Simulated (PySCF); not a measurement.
Simulated Si 2p region for `N#[C][GeH2][GeH2][SiH3]`, binding energy against the vacuum level.

Every computed line was given a Gaussian of 0.4 eV full width at half maximum and an area set by the number of equivalent atoms (split 2:1 within a doublet); the highest printed point is 100. Method: delta-SCF UKS SCAN, pcX-2 on the ionised atom, pcseg-1 elsewhere, spin-free X2C (PySCF 2.14.0).

binding energy (eV), intensity and a bar:
```
    106.3          0 
    106.4          3 #
    106.5         11 ###
    106.6         32 ##########
    106.7         66 ####################
    106.8         97 #############################
    106.9        100 ##############################
    107.0         74 ######################
    107.1         42 ############
    107.2         27 ########
    107.3         32 ##########
    107.4         46 ##############
    107.5         51 ###############
    107.6         40 ############
    107.7         23 #######
    107.8          9 ###
    107.9          3 #
    108.0          0
```

**Question.** How many maxima does the curve show, and how many computed lines lie under it?

**Answer.** The curve has 2 maxima (at 106.9 and 107.5 eV). Under it lie 2 lines from 1 inequivalent silicon site, drawn as a 2p3/2, 2p1/2 pair.

**Question.** Decompose the envelope and assign each component. Numbering: `[N:1]#[C:2][GeH2:3][GeH2:4][SiH3:5]`.

**Answer.** 
| position (eV) | relative area | line | atoms | environment |
| --- | --- | --- | --- | --- |
| 106.86 | 0.67 | Si 2p3/2 | Si5 | SiH3 silicon |
| 107.48 | 0.33 | Si 2p1/2 | Si5 | SiH3 silicon |

**Question.** What are the centre and the root-mean-square width of the whole band?

**Answer.** The area-weighted mean of the lines is 107.07 eV. Their own spread about it is 0.29 eV (rms) and each Gaussian has σ = 0.4/2.355 = 0.17 eV; the variances add, which gives 0.34 eV.

No satellites, vibrations or lifetime broadening are included. Spin–orbit coupling isn't in the SCF: each 2p doublet comes from a relaxed spin-free hole plus a matrix of the shell (mean-field spin–orbit coupling and the ground-state 2p splitting), with 2p3/2 averaged over its two sublevels. 2p1/2 minus 2p3/2 (ligand field included): Si 0.62 eV. Geometry: PBE0-D3(BJ)/def2-SVP, one conformer, isolated molecule.

Conformer computed: `[N:1]#[C:2][GeH2:3][GeH2:4][SiH3:5]`: C2–Ge3–Ge4–Si5 -39°.

Time and hardware: the PySCF run behind this (12 atoms in its input) took 24 s of wall time on one thread (processor not recorded).
